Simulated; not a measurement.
Reactions of `CC(O)(O)Cl`.

Computed with an electronic-structure code on PBE0-D4/def2-TZVP structures; ΔE is electronic, products minus reactants. CBS: MP2 limit from def2 TZ/QZ plus the TZ coupled-cluster correction, frozen cores. This one scheme is used for every species, atoms too. For atomizations the MP2-based limit and the directly extrapolated one differ by several kJ/mol either way, and by 10 to 25 for some Ge, Se and Sn compounds, so smaller differences from it don't rank the levels. No spin–orbit coupling; open shells (•) take unrestricted orbitals. Spin–orbit coupling would lower the free atoms: a little for C, Cl, O. def2 core potentials past Kr. For Ge, I outer-core shells are correlated without core-valence functions, so the limit isn't a true one: a few kJ/mol of doubt a bond, and 10 to 20 or more in all where bonds break to atoms. Scalar relativity is left out up to krypton. Each species was taken in one conformer, which may not be the lowest.

(1) Order these by ΔE at CCSD(T)/CBS, lowest first. (Estimate.)
A. `CC(O)(O)Cl` + H–F → `OC(O)(F)Cl` + CH₄
B. `CC(O)(O)Cl` + HCl → `OC(O)(Cl)Cl` + CH₄
C. `CC(O)(O)Cl` + H₂ → `CC(O)Cl` + H₂O
D. `CC(O)(O)Cl` → 2 C• + Cl• + 5 H• + 2 O•
E. `CC(O)(O)Cl` → `[CH2]` (triplet) + `OC(O)Cl`
F. `CC(O)(O)Cl` + HI → `CC(O)(Cl)I` + H₂O
G. `CC(O)(O)Cl` → `COC(O)Cl`
H. `CC(O)(O)Cl` + `[SiH3][GeH2][SH]` → `[CH3][GeH]([SiH3])[SH]` + `OC(O)Cl`

Largest T1 diagnostic: 0.012, for `[SiH3][GeH2][SH]`.

Answers

(1) C (-67.0 kJ/mol), H (-13.7 kJ/mol), F (-3.0 kJ/mol), A (+21.5 kJ/mol), B (+45.6 kJ/mol), G (+65.5 kJ/mol), E (+458.9 kJ/mol), D (+3781.3 kJ/mol).

Wall times of runs on species here (2 to 12 atoms): PBE0-D4/def2-TZVP relaxation (16 runs), 0.15 to 38 s each; PBE0-D4/def2-TZVP vibrational analysis (15 runs), 0.15 s to 3.3 min each. They ran on 2 to 4 threads of various AMD EPYC, Arm Neoverse and Intel Xeon processors (where recorded). Some hosts were shared, and the program was a development build.
